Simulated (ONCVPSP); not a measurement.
# iodine (I): excitation energies, all-electron against ONCV

iodine, optimised norm-conserving Vanderbilt (ONCV), made with ONCVPSP 4.0.1 (PBEsol, scalar-relativistic). Core [Kr], reference 4d10 5s2 5p4 (charge +1). Waves: 5s: rc 1.60 bohr, ncon 4, nbas 7, qcut 3.3 1/bohr, 1 projector; 5p: rc 2.00 bohr, ncon 5, nbas 8, qcut 3.3 1/bohr, 1 projector; 4d: rc 1.05 bohr, ncon 4, nbas 9, qcut 17.8 1/bohr, 2 projectors, debl 2.3 Ha. Local part: polynomial inside 0.75 bohr (lpopt 2, dvloc0 1 Ha). Core correction: none.

Energies are relative to the spin-unpolarised reference configuration 4d10 5s2 5p4; without spin polarisation the order of configurations can differ from experiment.

```csv
valence configuration,charge,ΔE all-electron (eV),error AE − PS (meV)
4d10 5s2 5p5,0,-11.151,+4.9
4d10 5s2 5p3,+2,19.884,-2.2
4d10 5s2 5p2,+3,49.270,+3.0
4d9 5s2 5p5,+1,47.032,-346
```

Levels in the configuration 4d9 5s2 5p5:

```tsv
level	all-electron (eV)	pseudo (eV)
4d	-66.532	-67.127
5s	-28.461	-28.419
5p	-16.804	-16.721
```

Note: ghosts flagged at negative energy: s at -291.5 eV, p at -118.2 eV; no localised positive-energy state flagged. A true bound ghost makes a file unfit for plane-wave use.

The ONCVPSP run behind this needed 4.1 s (wall time) on one thread (processor not recorded).
